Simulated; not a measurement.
The multiplicity was assumed; other spin states weren't computed.

B3LYP has the VWN-RPA correlation part, as in Gaussian. 

Cartesian coordinates (Å):
```xyz
25

V     -0.0001    -0.0001     0.0030
C      1.2152    -0.0038     1.8938
H      2.3057    -0.0066     1.8808
C      0.3803     1.1516     1.8953
H      0.7199     2.1879     1.8837
C     -0.9765     0.7145     1.8972
H     -1.8572     1.3577     1.8873
C     -0.9801    -0.7110     1.8968
H     -1.8640    -1.3497     1.8865
C      0.3744    -1.1549     1.8946
H      0.7088    -2.1929     1.8824
C      1.6361     0.0014    -1.4363
H      2.7173     0.0019    -1.2668
C      1.0183     1.2818    -1.4376
H      1.6916     2.1273    -1.2650
C     -0.3671     1.5971    -1.4372
H     -0.6077     2.6505    -1.2621
C     -1.4780     0.7107    -1.4328
H     -2.4518     1.1794    -1.2598
C     -1.4773    -0.7111    -1.4334
H     -2.4506    -1.1810    -1.2609
C     -0.3655    -1.5963    -1.4387
H     -0.6050    -2.6502    -1.2647
C      1.0196    -1.2796    -1.4389
H      1.6938    -2.1246    -1.2671
```
Charge 0, spin multiplicity 2.

Problem. What is the computed dipole moment, highest occupied spin orbital, total energy and charge on the central atom (Mulliken) (B3LYP-D3(BJ)/def2-TZVP // r2SCAN-D4/def2-SVP)?

Solution. 
```
Quantity                                     Result
-------------------------------------  ------------
dipole moment                                1.08 D
highest occupied spin orbital              -5.12 eV
total energy                           -38334.67 eV
charge on the central atom (Mulliken)        0.47 e
```
